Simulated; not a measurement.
**Worked example: C3H5Cl + GeH(CH3)Cl → C3H5 + GeH(CH3)Cl2**

Species: C3H5Cl (2-chloropropene) `C=C(C)Cl`, singlet; GeH(CH3)Cl, doublet; C3H5 `C=[C]C`, doublet; GeH(CH3)Cl2, singlet. A radical takes Cl: the energy is the difference in strength between the C–Cl bond broken and the Ge–Cl bond made.

Shapes, held fixed at every level: PBE0-D4/def2-TZVP. Programs: an electronic-structure code. The zero-point and thermal change to 298 K, harmonic and unscaled (PBE0-D4/def2-TZVP), is -4.6 kJ/mol.

At B2PLYP/def2-TZVPP; 1 Eh = 2625.50 kJ/mol:

| species | energy (Eh) |
| --- | --- |
| C3H5Cl | -577.326157 |
| GeH(CH3)Cl | -2577.214984 |
| C3H5 | -117.156406 |
| GeH(CH3)Cl2 | -3037.392664 |

**Question.** Work out ΔH(298 K) of the reaction at this level.

**Answer.** 
1. Products less reactants: (-117.156406) + (-3037.392664) − [(-577.326157) + (-2577.214984)] = -0.007929 Eh = -20.8 kJ/mol.
2. With the thermal change: -20.8 + (-4.6) = -25.4 kJ/mol.

Other levels give -70.0 (HF/def2-TZVPP) to +1.2 kJ/mol (SPW92/def2-TZVPP). No measured value is set beside it here. Spin contamination: C3H5 (⟨S²⟩ up to 0.91). Open shells run unrestricted unless RO is named. Relativity is left out for Ge unless named. Correlated rows may include outer-core shells of Ge, which these sets cover unevenly.

Time and hardware: 36 timed runs behind this (inputs of 7 to 9 atoms) took 0.65 s to 2.4 min of wall time each (median 2.6 s), on 2 to 4 threads of AMD EPYC 9R45 or Arm Neoverse V2 (where recorded). Some hosts were shared, so the times are rough. The program was a development build.
